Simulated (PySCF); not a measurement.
# From a computed spectrum to the compound

A species of 5 atoms with charge 0 has these harmonic modes (B3LYP, small Gaussian bases with core potentials, PySCF 2.14.0):

| cm⁻¹ | km/mol | symmetry |
| --- | --- | --- |
| 22 | 23.8 | a1 |
| 81 | 4.7 | b2 |
| 84 | 11.9 | b1 |
| 98 | 0.0 | a2 |
| 107 | 9.1 | a1 |
| 311 | 18.9 | a1 |
| 312 | 120.2 | b2 |
| 2246 | 49.9 | b2 |
| 2246 | 4.5 | a1 |

Which species is it, and in which structure?

Dy(CN)2 (singlet in the valence; each metal's 4f electrons, 10 of them, lie in its core potential, out of spins and levels):
```xyz
5

Dy   -0.2309   -0.0591    0.0000
C     0.6184    0.1583    2.3445
N     0.8215    0.2104    3.4945
C     0.6184    0.1583   -2.3445
N     0.8215    0.2104   -3.4945
```
Ideal gas at 298.15 K and 1 bar: S = 397.4 J/(mol K), Cp = 88.1 J/(mol K), H − H(0 K) = 22.3 kJ/mol (rigid rotor, harmonic modes, spin degeneracy alone, that of the 4f electrons in the core included; the modes under 60 cm⁻¹ make these uncertain). An lcecp potential fixes the number of 4f electrons, so in runs with it no electron can move into or out of that shell; real Dy(II) is rare or takes another configuration.
 The answer isn't unique; the calculation gave this one.

Timing: the PySCF run behind this (5 atoms in its input) took 32 s on 2 threads of Arm Neoverse V1. The host was shared with other jobs.
